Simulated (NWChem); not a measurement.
```
     SMILES  formula  geometry optimised at
-  --------  -------  ---------------------
A   NB(O)Br  BNH3OBr    PBE-D3(BJ)/def2-SVP
B  Cl[Se]Br   SeBrCl          PBE0/def2-SVP
C   FB(SC)F  CH3BF2S    PBE-D3(BJ)/def2-SVP
D  [Te](N)O   NH3TeO          PBE0/def2-SVP
```

Q: Rank by lowest singlet excitation energy, lowest first, as NWChem gives it at LRC-wPBEh/def2-SVP, full TDDFT; def2 core potentials past Kr. Flexible species stand in one conformer each, which need not be the lowest.

A: B (2.59 eV), D (3.70 eV), C (6.79 eV), A (8.10 eV)
